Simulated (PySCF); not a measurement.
Isomers of C2H8O2Si, mass 92.029 u with the commonest isotopes. Theory: PySCF 2.14.0, PBE0-D3(BJ)/def2-SVP geometry optimisation, gas phase. One conformer each, none proved a minimum here; rigid rotors.

Question: Order these by radius of gyration √(Σ m r²/M), smallest first.
A. `[CH3:1][O:2][CH2:3][O:4][SiH3:5]` with C1–O2–C3–O4 -71°, O2–C3–O4–Si5 -52°
B. `[CH3:1][Si:2]([CH3:3])([OH:4])[OH:5]` with C1–Si2–O4–H -13°, C1–Si2–O5–H -83°
C. `[CH3:1][O:2][Si@@H:3]([CH3:4])[OH:5]` with C1–O2–Si3–C4 76°, O2–Si3–O5–H 52°

Answer: B (1.547 Å), C (1.649 Å), A (1.668 Å).

Question: Order these by rotational constant A, smallest first.
A. `[CH3:1][O:2][Si@@H:3]([CH3:4])[OH:5]` with C1–O2–Si3–C4 76°, O2–Si3–O5–H 52°
B. `[CH3:1][Si:2]([CH3:3])([OH:4])[OH:5]` with C1–Si2–O4–H -13°, C1–Si2–O5–H -83°
C. `[CH3:1][O:2][CH2:3][O:4][SiH3:5]` with C1–O2–C3–O4 -71°, O2–C3–O4–Si5 -52°

Answer: B (3638 MHz), A (5801 MHz), C (7820 MHz).

Question: Order these by dipole moment, largest first.
A. `[CH3:1][O:2][Si@@H:3]([CH3:4])[OH:5]` with C1–O2–Si3–C4 76°, O2–Si3–O5–H 52°
B. `[CH3:1][O:2][CH2:3][O:4][SiH3:5]` with C1–O2–C3–O4 -71°, O2–C3–O4–Si5 -52°
C. `[CH3:1][Si:2]([CH3:3])([OH:4])[OH:5]` with C1–Si2–O4–H -13°, C1–Si2–O5–H -83°

Answer: C (2.16 D), A (1.34 D), B (0.82 D).

```tsv
SMILES	point group	Ia (u·Å²)	Ib (u·Å²)	Ic (u·Å²)	κ	μa (D)	μb (D)	μc (D)
CO[Si@@H](C)O	C1	87.11	176.11	237.32	-0.60	1.11	0.20	0.73
COCO[SiH3]	C1	64.63	211.11	236.31	-0.91	0.74	0.13	0.33
C[Si](C)(O)O	–	138.92	146.51	154.92	0.00	2.00	0.56	0.59
```

Run times: 3 timed runs behind this (PBE0-D3(BJ)/def2-SVP geometry optimisation; inputs of 13 atoms) took 37 s to 2.4 min of wall time each, on one thread of various Arm Neoverse and Intel Xeon processors. The hosts were shared with other jobs.
